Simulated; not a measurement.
Values are calculated unless marked as measured or tabulated.
Es+, configuration [Xe] 4f14 5d10 5f11 6s1 6p6 7s1 7p1 (not the ground configuration). Level of theory: scalar-relativistic Kohn-Sham, PBEsol, spin-polarised, spherical densities, finite nucleus; open shells are filled with parallel spins first (spin-orbit coupling, left out, can overturn this in heavy ions); Fermi nuclear charge, rms radius 5.85 fm (estimated from 0.836 A^(1/3) + 0.57 fm) (a radial shooting solver on a logarithmic mesh with Libxc functionals).

Normalised radial functions P(r) = r R(r), r in bohr:

r           6s up    5f up
0.001141   0.0940   0.0000
0.001583   0.1112   0.0000
0.00218    0.1278   0.0000
0.003027   0.1419   0.0000
0.004168   0.1483   0.0000
0.005786   0.1406   0.0000
0.007968   0.1110   0.0001
0.01106    0.0504   0.0003
0.01523   -0.0390   0.0010
0.02115   -0.1439   0.0030
0.02912   -0.2136   0.0086
0.04043   -0.1808   0.0241
0.05567   -0.0058   0.0605
0.07728    0.2342   0.1393
0.1064     0.2855   0.2719
0.1477    -0.0282   0.4418
0.2035    -0.3962   0.5370
0.2824    -0.2144   0.3931
0.389      0.4203  -0.0543
0.54       0.5145  -0.6413
0.7436    -0.2921  -0.9952
1.032     -1.0258  -0.9632
1.422     -0.9385  -0.6868
1.973     -0.4379  -0.3745
2.718     -0.1116  -0.1612
3.772     -0.0131  -0.0508
5.195     -0.0006  -0.0107
7.212     0.0000  -0.0011
9.932     0.0000  -0.0001
13.79     0.0000  0.0000

6s up: eigenvalue -72.568 eV, 5 radial nodes at r = 0.0134, 0.0561, 0.145, 0.316, 0.675 bohr, <r> = 1.26 bohr, 90 % of the charge inside 1.79 bohr. 5f up: eigenvalue -19.142 eV, 1 radial node at r = 0.377 bohr, <r> = 1.11 bohr, 90 % of the charge inside 1.76 bohr.

The calculation behind this needed 0.51 s on one thread of Arm Neoverse N1. The host was shared with other jobs, which can slow a run.
